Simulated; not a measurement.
Values are calculated unless marked as measured or tabulated.
Fr, configuration [Rn] 7s1. Code: a radial shooting solver on a logarithmic mesh with Libxc functionals. Model: scalar-relativistic Kohn-Sham, PBE, spin-polarised, spherical densities, finite nucleus; open shells are filled with parallel spins first (spin-orbit coupling, left out, can overturn this in heavy ions); Fermi nuclear charge, rms radius 5.6951 fm; hard spherical wall at 4 bohr.

Unscreened Slater integrals over Kohn-Sham orbitals (hartree). They are taken over the spin-up orbitals. Empty in this configuration: 6d.

integral      value
F0(7s,7s)   0.35699
F0(7s,6p)   0.38283
G1(7s,6p)  0.066621
F0(7s,6s)   0.40509
G0(7s,6s)  0.039465
F0(7s,5d)   0.45733
G2(7s,5d)  0.046096
F0(7s,6d)   0.36051
G2(7s,6d)   0.11834
F0(6p,6p)   0.42978
F2(6p,6p)   0.24333
F0(6p,6s)   0.46111
G1(6p,6s)   0.29627
F0(6p,5d)   0.51686
F2(6p,5d)   0.17022
G1(6p,5d)  0.056690
G3(6p,5d)  0.051323
F0(6p,6d)   0.39338
F2(6p,6d)   0.21596
G1(6p,6d)   0.24072
G3(6p,6d)   0.16038
F0(6s,6s)   0.50782
F0(6s,5d)   0.59977
G2(6s,5d)   0.11069
F0(6s,6d)   0.41198
G2(6s,6d)   0.13279
F0(5d,5d)   0.86536
F2(5d,5d)   0.45692
F4(5d,5d)   0.30867
F0(5d,6d)   0.44923
F2(5d,6d)   0.12126
F4(5d,6d)  0.056326
G0(5d,6d)  0.026874
G2(5d,6d)  0.035049
G4(5d,6d)  0.029596
F0(6d,6d)   0.37057
F2(6d,6d)   0.21918
F4(6d,6d)   0.15741

The run behind this took 0.36 s on one thread (processor not recorded).
